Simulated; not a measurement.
Results of a calculation; reference values are marked as such.
Species: W I. Configuration: [Xe] 4f14 5d4 6s2. Code: a radial shooting solver on a logarithmic mesh with Libxc functionals. Model: Dirac Kohn-Sham, PBE, spin-unpolarised, spherical densities, point nucleus; open shells fill j = l - 1/2 first.

Spin-orbit splittings of the eigenvalues, e(l+1/2) - e(l-1/2), with zeta = 2 splitting/(2l+1) and mean radii in bohr:

2p: occ. 6; splitting (eV) 1353; zeta (eV) 901.9; <r> j=l-1/2 0.06365; <r> j=l+1/2 0.07161
3p: occ. 6; splitting (eV) 292.5; zeta (eV) 195.0; <r> j=l-1/2 0.1906; <r> j=l+1/2 0.2053
3d: occ. 10; splitting (eV) 63.61; zeta (eV) 25.44; <r> j=l-1/2 0.1797; <r> j=l+1/2 0.1842
4p: occ. 6; splitting (eV) 67.79; zeta (eV) 45.20; <r> j=l-1/2 0.4546; <r> j=l+1/2 0.4878
4d: occ. 10; splitting (eV) 12.49; zeta (eV) 4.996; <r> j=l-1/2 0.5048; <r> j=l+1/2 0.5162
4f: occ. 14; splitting (eV) 2.237; zeta (eV) 0.6390; <r> j=l-1/2 0.6032; <r> j=l+1/2 0.6130
5p: occ. 6; splitting (eV) 9.786; zeta (eV) 6.524; <r> j=l-1/2 1.179; <r> j=l+1/2 1.284
5d: occ. 4; splitting (eV) 0.7111; zeta (eV) 0.2844; <r> j=l-1/2 2.042; <r> j=l+1/2 2.146
6p: occ. 0; splitting (eV) 0.4638; zeta (eV) 0.3092; <r> j=l-1/2 4.496; <r> j=l+1/2 5.062

The calculation behind this took 0.27 s (wall time) on one thread (processor not recorded).
